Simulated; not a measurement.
Reactions of CH5BOS (`CB(O)S`).

Program: an electronic-structure code. Geometries: PBE0-D4/def2-TZVP. ΔE: electronic, gas phase. CCSD(T)/CBS is the MP2 limit (def2-TZVPP, def2-QZVPP) plus CCSD(T) − MP2 in def2-TZVPP, frozen cores. This one scheme is used for every species. DFT in def2-TZVPP. For As, Br, Ga, Se outer-core shells are correlated without core-valence functions, which leaves a few kJ/mol of doubt a bond. Scalar relativity is left out up to krypton. One conformer a species, not always the lowest.

```csv
reaction,ωB97X-V (kJ/mol),CCSD/CBS(def2) (kJ/mol),PBE0-D4 (kJ/mol),PBE-D4 (kJ/mol),CCSD(T)/CBS(def2) (kJ/mol)
`CB(O)S` + H₂Se → `CB(O)[SeH]` + H₂S,9,5,8,9,5
`CB(O)S` + `CC` → `CCB(O)S` + CH₄,1,1,1,1,0
`CB(O)S` + HBr → `CB(O)Br` + H₂S,-21,-24,-19,-17,-23
`CB(O)S` + `[SiH3]B[SiH2][SiH3]` → `OB(S)[SiH2][SiH3]` + `CB[SiH3]`,9,11,11,10,11
`CB(O)S` + `O[AsH][SiH3]` → `CO[AsH][SiH3]` + `OBS`,96,101,101,98,101
`CB(O)S` + CH₃OH → `COB(C)S` + H₂O,-7,-10,-7,-7,-12
`CB(O)S` + `[GaH2][SeH]` → `C[Se][GaH2]` + `OBS`,60,59,60,56,57
```

Largest T1 diagnostic: 0.015, for `[SiH3]B[SiH2][SiH3]`.

Wall-clock times of runs on species here (2 to 13 atoms): PBE-D4/def2-TZVPP single point (20 runs), 0.2 to 5.5 s each; PBE0-D4/def2-TZVP vibrational analysis (18 runs), 0.8 s to 13 min each. They ran on 2 to 4 threads of various AMD EPYC, Arm Neoverse and Intel Xeon processors (where recorded). Some hosts were shared, and the program was a development build.
